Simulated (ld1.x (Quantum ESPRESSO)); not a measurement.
Which change was made? (Cm, TM semilocal)

Cm (Z = 96), norm-conserving Troullier–Martins (semilocal form), made with ld1.x (Quantum ESPRESSO) 7.5 (LDA (PZ), scalar-relativistic). Core [Xe] 4f14 5d10 6s2, reference 5f7 6p6 6d1 7s1.5 7p0 (charge +0.5). Waves: 7s (bound): rc 3.00 bohr; 6p (bound): rc 1.70 bohr; 6d (bound): rc 2.65 bohr; 5f (bound): rc 1.30 bohr. Local part: the f channel. Core correction: none.

Cutoffs, loose and tight: the cutoffs (Ry, on a coarse ladder) from which the occupation-weighted sum of valence levels, in a spherical-Bessel basis at the reference potential, stays within 10 and 1 mRy of its value at 400 Ry. They do not see the model core or the augmentation charge, which bear on the density cutoff. Test errors are all-electron minus pseudo excitation energies from the reference, over the configurations 5f7 6p6 6d1 7s2 7p0; 5f7 6p6 6d1 7s1 7p0; 5f7 6p6 6d1 7s0 7p0; 5f7 6p6 6d2 7s0 7p0; 5f7 6p5 6d1 7s2 7p0; 5f7 6p6 6d1 7s1 7p1; 5f7 6p6 6d0 7s0 7p0 (two spin-polarised tests are not counted in the largest error); variants that change the core or the reference have their own tests. The largest error is taken over the tests solved by every variant that gives reliable tests at all, those not shown here included: 5f7 6p5 6d1 7s2 7p0; 5f7 6p6 6d0 7s0 7p0; 5f7 6p6 6d1 7s0 7p0; 5f7 6p6 6d1 7s1 7p0; 5f7 6p6 6d1 7s2 7p0; 5f7 6p6 6d2 7s0 7p0.

The base gives: outcome: generated; cutoff, loose: 140 Ry; cutoff, tight: 160 Ry; bound ghosts: none; largest test error (meV): -66.

Problem. After one change the result is: outcome: generated; cutoff, loose: 300 Ry; cutoff, tight: over 300 Ry; bound ghosts: none; largest test error (meV): -67. Which change was it?
A. wave 5f (bound): rc 1.30 bohr becomes 5f (bound): rc 1.02 bohr
B. wave 5f (bound): rc 1.30 bohr becomes 5f (bound): rc 0.84 bohr
C. wave 5f (bound): rc 1.30 bohr becomes 5f (bound): rc 1.96 bohr
D. wave 5f (bound): rc 1.30 bohr becomes 5f (bound): rc 1.70 bohr

Solution. B. The others give: wave 5f (bound): rc 1.30 bohr becomes 5f (bound): rc 1.96 bohr → outcome: generated; cutoff, loose: 90 Ry; cutoff, tight: 140 Ry; bound ghosts: none; largest test error (meV): -70 | wave 5f (bound): rc 1.30 bohr becomes 5f (bound): rc 1.02 bohr → outcome: generated; cutoff, loose: 180 Ry; cutoff, tight: 230 Ry; bound ghosts: none; largest test error (meV): -67 | wave 5f (bound): rc 1.30 bohr becomes 5f (bound): rc 1.70 bohr → outcome: generated; cutoff, loose: 110 Ry; cutoff, tight: 140 Ry; bound ghosts: none; largest test error (meV): -67.

Time and hardware: 5 timed runs behind this took 2.6 to 4 s of wall time each (median 3.2 s), on one thread (processor not recorded).
